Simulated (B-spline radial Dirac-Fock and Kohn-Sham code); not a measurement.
**No⁺: non-radiative channels of the 3p1/2 vacancy**

System: the No⁺ ion, [Rn] 5f14 6d1 (not the ground configuration).

These are calculated numbers from a radial finite-basis atomic code; the model is a relativistic independent-particle model: LDA orbitals of the hole state, radiative multipoles to third order, Auger rates from the Coulomb interaction with a continuum orbital, Dirac-Fock energies. Kinetic energies are configuration averages from the vacuum level; the two-hole energies are estimated from single-hole states.

```
transition  kinetic energy (eV)  width (meV)  share (%)
   M2-M4N1                41.94          833        5.0
   M2-M4N2                249.6          863        5.1
   M2-M5N2                534.7          971        5.8
   M2-M4N3                677.6          396        2.4
   M2-M3N6                822.5          456        2.7
   M2-M3N7                844.7          344        2.1
   M2-M4N5               1076.0          572        3.4
   M2-M4N6               1506.0         2660       15.9
   M2-M4N7               1524.6         4230       25.3
   M2-M4O7               2178.2          400        2.4
```

Coster-Kronig rates are the weakest part of this model and often come out 1.5 to 2.5 times too large. The listed channels hold 70 % of the non-radiative rate. Summed by principal shells, of 16.8 eV in all: MMN 75.8 %, MMO 11.4 %, MNN 8.5 %, MNO 2.9 %, MMP 0.8 %, MNP 0.3 %.
